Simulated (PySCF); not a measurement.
Work out the structure from these simulated measurements.

Elements present: C, Cl, F and H. Monoisotopic mass: 129.9986 u.

* NMR, other nuclei: isotropic shieldings of nuclei other than C and H, by class: 284 (1 F), 704 (1 Cl) ppm [GIAO PBE0/pcSseg-1]
* 1H NMR: chemical shifts (computed TMS as zero) by class: 7.58 (1 H), 7.37 (1 H), 7.36 (1 H), 7.20 (1 H) ppm [GIAO PBE0/pcSseg-1]
* Rotational structure: rotational constants A, B, C: 3.458, 1.182, 0.881 GHz [GFN2-xTB]
* 13C NMR: chemical shifts (computed TMS as zero) by class: 173.0 (1 C), 147.4 (1 C), 136.0 (1 C), 130.2 (1 C), 122.8 (1 C), 119.3 (1 C) ppm [GIAO PBE0/pcSseg-1]
* Dipole: 1.59 D [PBE0/pcSseg-1]

Electronic properties: PySCF, gas phase, density fitting. Levels stand in brackets. Geometry: GFN2-xTB; no solvent, vibrations or thermal averaging. NMR classes are plain means over equivalent atoms (diastereotopic ones count apart unless rotation or inversion swaps them), as if these changed places fast.

Task: Which formula fits the mass and the elements?

Result: C6H4ClF (calculated 129.9986). No other formula that holds each of these elements comes within 0.0003 u with a fitting electron parity and a possible valence count.

Task: Propose a structure and show how it fits.

Result: Numbering: `[F:1][c:2]1[cH:3][cH:4][cH:5][c:6]([Cl:7])[cH:8]1`. Its formula, C6H4ClF, gives 4 degrees of unsaturation: 1 ring and 3 π bonds in the structure found (Kekulé form). 6 carbons fall into 6 classes; from least to most shielded: aromatic C–F carbon [C2] (173.0 ppm), aromatic C–Cl carbon [C6] (147.4 ppm), aromatic CH carbon [C4] (136.0 ppm), aromatic CH carbon [C5] (130.2 ppm), aromatic CH carbon [C8] (122.8 ppm), aromatic CH carbon [C3] (119.3 ppm). Hydrogen classes from least to most shielded: 1 H on an aromatic CH carbon, C4 (7.58 ppm), 1 H on an aromatic CH carbon, C8 (7.37 ppm), 1 H on an aromatic CH carbon, C5 (7.36 ppm), 1 H on an aromatic CH carbon, C3 (7.20 ppm). The other shieldings belong to: 284 ppm, aryl fluorine [F1]; 704 ppm, aryl chlorine [Cl7]. The optimised geometry has point group Cs and is an asymmetric top. Structure: `FC1=CC(Cl)=CC=C1`. Computed isomers that give other values at the same levels: `Fc1ccc(Cl)cc1` (rotational constant A: 5.711 GHz; this holds for the one conformer computed); `Fc1ccccc1Cl` (13C chemical shifts (computed TMS as zero) by class: 168.8 (1 C), 137.5 (1 C), 133.4 (1 C), 133.2 (1 C), 129.6 (1 C), 122.8 (1 C) ppm); `CC#CC#C[C@@H](F)Cl` (13C chemical shifts (computed TMS as zero) by class: 97.6 (1 C), 92.6 (1 C), 87.8 (1 C), 70.5 (1 C), 70.0 (1 C), 5.6 (1 C) ppm). The assignments are read from this structure; whether some other isomer fits the data as well wasn't checked.

Time and hardware: 4 timed runs behind this (inputs of 12 atoms) took 13 to 38 s of wall time each, on one thread of Arm Neoverse V1 (where recorded). Some hosts were shared with other jobs.
